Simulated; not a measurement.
Redistribution: C3H8O + C3H4F4 → C2H6O + C4H6F4

Species: C3H8O (1-propanol) `CCCO`, singlet; C3H4F4 `FC(F)CC(F)F`, singlet; C2H6O (ethanol) `CCO`, singlet; C4H6F4 `CC(F)(F)CC(F)F`, singlet. The partners trade CH3 for H; both sit on C, so the bond types are kept.

Shapes, held fixed at every level: PBE0-D4/def2-TZVP. Flexible molecules stand in one conformer, not always the lowest. Programs: an electronic-structure code. The zero-point and thermal change to 298 K, harmonic and unscaled (PBE0-D4/def2-TZVP), is -3.3 kJ/mol.

```tsv
level	kind	ΔH(298 K) (kJ/mol)	less CCSD(T)/CBS estimate
HF/def2-TZVPP	Hartree–Fock	-23.6	+6.1
SPW92/def2-TZVPP	LDA	-34.3	-4.6
PBE-D4/def2-TZVPP	GGA	-28.4	+1.3
r2SCAN-D4/def2-TZVPP	meta-GGA	-33.1	-3.4
PBE0-D4/def2-TZVPP	global hybrid	-28.1	+1.6
r2SCAN0-D4/def2-TZVPP	global hybrid	-31.4	-1.7
wB97M-V/def2-TZVPP	range-separated hybrid	-31.8	-2.1
CCSD(T)/CBS estimate	coupled cluster or CI	-29.7	0.0
```

The highest level, CCSD(T)/CBS estimate, gives ΔH(298 K) = -29.7 kJ/mol; the levels span -34.3 to -23.6. The column of differences is taken from that level and isn't an error. No measured value is set beside it here. The CBS estimate extrapolates MP2 from def2-TZVPP and def2-QZVPP and adds CCSD(T) − MP2 in the triple-zeta set, cores frozen.

Time and hardware: 32 of the runs behind this (inputs of 9 to 14 atoms) needed 0.55 s to 3.4 min of wall time each (median 5.7 s), on 2 to 4 threads of AMD EPYC 7R13 or AMD EPYC 9R45 (where recorded), plus one NVIDIA H100 GPU for 8 of the runs. Some hosts and some GPUs were shared with other jobs. The program was a development build.
